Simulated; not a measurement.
A set of 12 reactions (ligand exchange), with CCSD(T)/CBS values in kJ/mol:

```tsv
reaction	ΔE
`NC[S][GeH3]` + `N[SiH](O)O` → `O[SiH](O)[NH][GeH3]` + `NCS`	44.8
`CB(F)O[SiH3]` + `[SiH3][AlH][SH]` → `[SiH3][AlH][S][SiH3]` + `CB(O)F`	22.0
`C[S][AlH][Cl]` + `[SiH3]N[SiH3]` → `[SiH3][N]([SiH3])[AlH][Cl]` + CH₃SH	1.5
`F/C(Br)=C\[SiH3]` + `NC(N)=O` → `NC(=O)N[SiH3]` + `C=C(F)Br`	-46.7
`CCB(C)[SiH3]` + `NBO` → `NBO[SiH3]` + `CBCC`	-108.8
`[NH2][GaH][SiH3]` + `C=CN[SiH2]Cl` → `C=CN([SiH3])[SiH2]Cl` + `[NH2][GaH2]`	-16.8
`[SiH3]C[AsH][SiH3]` + `[NH2][Mg][OH]` → `[NH2][Mg][O][SiH3]` + `C[AsH][SiH3]`	-123.8
`[CH3][In]([F])[Cl]` + `CC(C)(C)O` → `CC(C)(C)[O][In]([F])[Cl]` + CH₄	-32.5
`[F][Ga]([SH])[Cl]` + `CNC` → `C[N](C)[Ga]([F])[SH]` + HCl	64.4
`CO[SiH3]` + `C[O][Hf]([NH2])([OH])[OH]` → `C[O][Hf]([NH2])([OH])[O][SiH3]` + CH₃OH	-32.1
`[BH2][Zn][SiH2][ZnH]` + `O[SiH3]` → `[SiH3][O][ZnH]` + `[BH2][Zn][SiH3]`	-44.1
`C[SiH](F)Cl` + `N=C=O` → `C[SiH](F)N=C=O` + HCl	1.5
```

Isolated molecules relaxed with PBE0-D4/def2-TZVP; ΔE leaves out vibrations. CCSD(T)/CBS adds triple-zeta CCSD(T) − MP2 to the extrapolated MP2 energy (def2 sets, frozen cores). This one scheme is used for every species. DFT in def2-TZVPP. B3LYP here is the variant with VWN-RPA as its local correlation; programs differ in this. def2 core potentials past Kr. For As, Br, Ga, Ge, Hf, In, Mg outer-core shells are correlated without core-valence functions, which leaves a few kJ/mol of doubt a bond. Scalar relativity is left out up to krypton. Each species was taken in one conformer, which may not be the lowest.

Question: Give the mean, mean absolute and largest difference (level minus CCSD(T)/CBS, kJ/mol) for: r2SCAN-D4, PBE0-D4, B3LYP-D4, ωB97X-V, ωB97M-V, B2PLYP, PBE, PBE0, SCS-MP2/def2-TZVPP, CCSD/def2-TZVPP, HF/def2-QZVPP, SCS-MP2/def2-QZVPP, HF/CBS(def2), MP2/CBS(def2). (An estimate is asked.)

Answer: The calculation gave: 
```
             level  mean  mean absolute  largest
         r2SCAN-D4   4.1            4.6     10.0
           PBE0-D4   7.4            9.3     16.9
          B3LYP-D4   2.1            2.3      6.4
           ωB97X-V   2.0            2.4      9.1
           ωB97M-V   2.4            3.5     10.1
            B2PLYP   1.6            4.5      9.6
               PBE  11.6           13.2     27.3
              PBE0   9.3           10.5     19.7
SCS-MP2/def2-TZVPP  -3.3            5.1    -11.9
   CCSD/def2-TZVPP  -0.9            3.9      8.7
     HF/def2-QZVPP  -3.0           16.0    -32.8
SCS-MP2/def2-QZVPP  -3.2            4.5    -11.8
      HF/CBS(def2)  -3.2           16.2    -33.1
     MP2/CBS(def2)  -1.3            2.8     -9.2
```

The largest T1 diagnostic in the set is 0.018, for `N=C=O` (customary mark 0.02).

CCSD(T)/CBS is a level of theory with its own doubt, and the functionals carry their triple-zeta basis error, so these figures describe this set and don't rank the functionals.

Wall-clock times of runs on species here (2 to 17 atoms): PBE0-D4/def2-TZVPP single point (47 runs), 0.2 to 9.5 s each on 2 to 4 threads, plus one NVIDIA H100 GPU for 8 of the runs; wB97X-V/def2-TZVPP single point (47 runs), 0.6 to 14 s each on 2 to 4 threads, plus one NVIDIA H100 GPU for 8 of the runs; MP2/def2-QZVPP single point (33 runs), 2.5 to 50 s each on 2 to 4 threads, plus one NVIDIA H100 GPU for 7 of the runs; PBE0-D4/def2-TZVP vibrational analysis (38 runs), 1.5 s to 2.8 min each on 2 to 4 threads, plus one NVIDIA H100 GPU for 4 of the runs. They ran on various AMD EPYC, Arm Neoverse and Intel Xeon processors (where recorded). Some hosts and some GPUs were shared with other jobs. The program was a development build.
